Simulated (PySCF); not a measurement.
The PySCF input:
```python
from pyscf import gto, scf, mcscf, mrpt
import numpy

mol = gto.M(
    atom='''
C     0.00140388   -0.01899720    0.10918779
C     0.01684836   -0.22799011    1.31038999
C    -0.01571971    0.21271738   -1.22260886
H     0.03012627   -0.40766541    2.34308704
H     0.89984787    0.24626573   -1.78481618
H    -0.94516933    0.36701923   -1.74008438
''',
    basis='6-31g*',
    spin=1,
    verbose=4,
)

mf = scf.ROHF(mol)
mf.kernel()
mc = mcscf.CASSCF(mf, 7, 5)
mc.fix_spin_(ss=0.75)
mc.kernel()
occ = numpy.linalg.eigvalsh(mc.fcisolver.make_rdm1(mc.ci, mc.ncas, mc.nelecas))[::-1]
ss = mc.fcisolver.spin_square(mc.ci, mc.ncas, mc.nelecas)[0]
print('natural occupations', occ.round(4), ' <S^2>', round(ss, 4))
e2 = mrpt.NEVPT(mc).kernel()
print('E(NEVPT2) = %.10f' % (mc.e_tot + e2))
```

### Question
What NEVPT2 correction does PySCF with CASSCF(5,7)+NEVPT2/6-31G* give?

### Answer
-0.2863 Eh

### Question
Estimate the number of basis functions that CASSCF(5,7)+NEVPT2/6-31G* returns for this input.

### Answer
48

### Question
Predict the natural occupations of the active orbitals from CASSCF(5,7)+NEVPT2/6-31G*.

### Answer
1.93, 1.93, 1.00, 0.06, 0.06, 0.01, 0.00

### Question
Give the total energy at the level CASSCF(5,7)+NEVPT2/6-31G*.

### Answer
-115.6013 Eh

### Question
What SCF-reference dipole moment does CASSCF(5,7)+NEVPT2/6-31G* give?

### Answer
0.29 D

These values belong to the state on which the SCF converged, which isn't shown to be the lowest.
